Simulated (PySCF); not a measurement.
Isomers of C4H9FSi. Method used: PySCF 2.14.0, density-fitted response routines, TDDFT wB97X-D/def2-SVPD, vertical, gas phase, core orbitals frozen in the response. Geometries: GFN2-xTB; one conformer of each isolated species. Triplets are in the Tamm–Dancoff approximation.

A. `C[Si@H]1C[C@@H](F)C1`
B. `FC[C@@H]1CC[SiH2]1`
C. `C[C@@H]1[SiH2]C[C@@H]1F`
D. `C[C@@H]1C[SiH2][C@@H]1F`

Lowest singlet levels (six at most, fewer where fewer were computed) with oscillator strengths:

1. 7.05 eV (f 0.022); 7.37 eV (f 0.092); 7.78 eV (f 0.016); 7.96 eV (f 0.019); 8.15 eV (f 0.002); 8.33 eV (f 0.002); T1 6.48 eV
2. 7.18 eV (f 0.061); 7.57 eV (f 0.050); 7.67 eV (f 0.023); 7.80 eV (f 0.017); 8.19 eV (f 0.007); 8.27 eV (f 0.020); T1 6.42 eV
3. 6.82 eV (f 0.032); 7.30 eV (f 0.019); 7.43 eV (f 0.079); 7.66 eV (f 0.015); 7.94 eV (f 0.007); 8.09 eV (f 0.007); T1 6.21 eV
4. 7.76 eV (f 0.005); 7.94 eV (f 0.158); 8.06 eV (f 0.010); 8.12 eV (f 0.023); 8.17 eV (f 0.018); 8.30 eV (f 0.011); T1 7.08 eV

Question: Which spectrum belongs to which structure?

Answer: 1 = B, 2 = C, 3 = D, 4 = A.
- A: S1 at 7.76 eV, HOMO-1→LUMO+1 (53%), HOMO→LUMO (28%); Löwdin shares by element: HOMO carbon 54% or more, silicon 23%, hydrogen 4% or more (atoms not listed hold the other 19%); LUMO silicon 34%, carbon 20% or more, hydrogen 18% or more (atoms not listed hold the other 29%); HOMO -9.93 and LUMO 2.17 eV; point group Cs.
- B: S1 at 7.05 eV, HOMO→LUMO (59%), HOMO-1→LUMO (33%); Löwdin shares by element: HOMO carbon 50% or more, silicon 21% (atoms not listed hold the other 29%); LUMO silicon 34%, hydrogen 21% or more, carbon 11% or more (atoms not listed hold the other 34%); HOMO -9.74 and LUMO 1.83 eV.
- C: S1 at 7.18 eV, HOMO→LUMO (87%); Löwdin shares by element: HOMO carbon 52% or more, silicon 21% (atoms not listed hold the other 26%); LUMO silicon 37%, hydrogen 23% or more, carbon 10% or more (atoms not listed hold the other 29%); HOMO -9.71 and LUMO 1.84 eV.
- D: S1 at 6.82 eV, HOMO→LUMO (82%); Löwdin shares by element: HOMO carbon 38% or more, fluorine 20%, silicon 19% (atoms not listed hold the other 22%); LUMO silicon 37%, hydrogen 23% or more, carbon 11% or more (atoms not listed hold the other 29%); HOMO -9.58 and LUMO 1.74 eV.
B and C have S1 within 0.13 eV of each other; their strongest listed levels stand at 7.37 eV (f 0.092) and 7.18 eV (f 0.061).

Cost: 4 timed runs behind this (TDDFT wB97X-D/def2-SVPD; inputs of 15 atoms) needed 34 to 63 s of wall time each, on one thread of Arm Neoverse N1 or Arm Neoverse V1 (where recorded). Some hosts were shared, so the times are rough.
